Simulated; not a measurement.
Program: an electronic-structure code.

The input (input.yaml):

```yaml
crystal:
  periodic: [false, false, false]
  atoms:
    - { symbol: C, position_ang: [-1.9246, -0.1623, -0.7998] }
    - { symbol: "N", position_ang: [-0.6934, -0.8019, -0.9736] }
    - { symbol: B, position_ang: [0.0859, -0.6946, 0.3065] }
    - { symbol: C, position_ang: [1.6107, 0.0355, 0.3156] }
    - { symbol: "N", position_ang: [1.5185, 1.1571, 1.2113] }
    - { symbol: H, position_ang: [-1.818, 0.9806, -0.6063] }
    - { symbol: H, position_ang: [-2.5246, -0.1998, -1.7518] }
    - { symbol: H, position_ang: [-2.5354, -0.5599, -0.0008] }
    - { symbol: H, position_ang: [-0.8776, -1.7972, -1.0923] }
    - { symbol: H, position_ang: [-0.3062, -1.1468, 1.35] }
    - { symbol: H, position_ang: [2.2918, -0.7067, 0.676] }
    - { symbol: H, position_ang: [1.8082, 0.3687, -0.6938] }
    - { symbol: H, position_ang: [0.8868, 1.947, 0.7813] }
    - { symbol: H, position_ang: [2.4651, 1.551, 1.3065] }
basis:
  gaussian: { orbitals: def2-SVP }
hamiltonian:
  xc: pbe0
  dispersion: d4
neb:
  order_check: false
  images: 7
  f_tol: 0.05
  max_iterations: 8
  final_atoms:
    - { symbol: H, position_ang: [2.4651, 1.551, 1.3065] }
    - { symbol: H, position_ang: [-0.74653, 0.08295, 0.03933] }
    - { symbol: H, position_ang: [1.8082, 0.3687, -0.6938] }
    - { symbol: H, position_ang: [2.2918, -0.7067, 0.676] }
    - { symbol: H, position_ang: [-0.3062, -1.1468, 1.35] }
    - { symbol: H, position_ang: [-0.8776, -1.7972, -1.0923] }
    - { symbol: H, position_ang: [-2.5354, -0.5599, -0.0008] }
    - { symbol: H, position_ang: [-2.5246, -0.1998, -1.7518] }
    - { symbol: H, position_ang: [-1.818, 0.9806, -0.6063] }
    - { symbol: "N", position_ang: [1.5185, 1.1571, 1.2113] }
    - { symbol: C, position_ang: [1.6107, 0.0355, 0.3156] }
    - { symbol: B, position_ang: [0.0859, -0.6946, 0.3065] }
    - { symbol: "N", position_ang: [-0.6934, -0.8019, -0.9736] }
    - { symbol: C, position_ang: [-1.9246, -0.1623, -0.7998] }
  initial_path: idpp
```

Launched with:

```bash
$ dft run input.yaml --threads 2 --pin off --max-ram 3072MiB --backend cpu --events-out ev --progress --plain --runs-dir out
```

**Question.** What happens when this is run?

**Answer.** The program refused the input.

```
Error: 10 input errors — fix all and re-run
  1. invalid value for `neb.final_atoms`: atom 0 is H but atom 0 of crystal.atoms is C — the final endpoint must list the same atoms in the same order
  2. invalid value for `neb.final_atoms`: atom 1 is H but atom 1 of crystal.atoms is N — the final endpoint must list the same atoms in the same order
  3. invalid value for `neb.final_atoms`: atom 2 is H but atom 2 of crystal.atoms is B — the final endpoint must list the same atoms in the same order
  4. invalid value for `neb.final_atoms`: atom 3 is H but atom 3 of crystal.atoms is C — the final endpoint must list the same atoms in the same order
  5. invalid value for `neb.final_atoms`: atom 4 is H but atom 4 of crystal.atoms is N — the final endpoint must list the same atoms in the same order
  6. invalid value for `neb.final_atoms`: atom 9 is N but atom 9 of crystal.atoms is H — the final endpoint must list the same atoms in the same order
  7. invalid value for `neb.final_atoms`: atom 10 is C but atom 10 of crystal.atoms is H — the final endpoint must list the same atoms in the same order
  8. invalid value for `neb.final_atoms`: atom 11 is B but atom 11 of crystal.atoms is H — the final endpoint must list the same atoms in the same order
  9. invalid value for `neb.final_atoms`: atom 12 is N but atom 12 of crystal.atoms is H — the final endpoint must list the same atoms in the same order
 10. invalid value for `neb.final_atoms`: atom 13 is C but atom 13 of crystal.atoms is H — the final endpoint must list the same atoms in the same order
```

The PBE0-D4/def2-SVP path search behind this (14 atoms in its input) lasted 0.02 s of wall time on 2 threads of Intel Xeon 6975P-C (Granite Rapids). The host was shared, and the program was a development build.
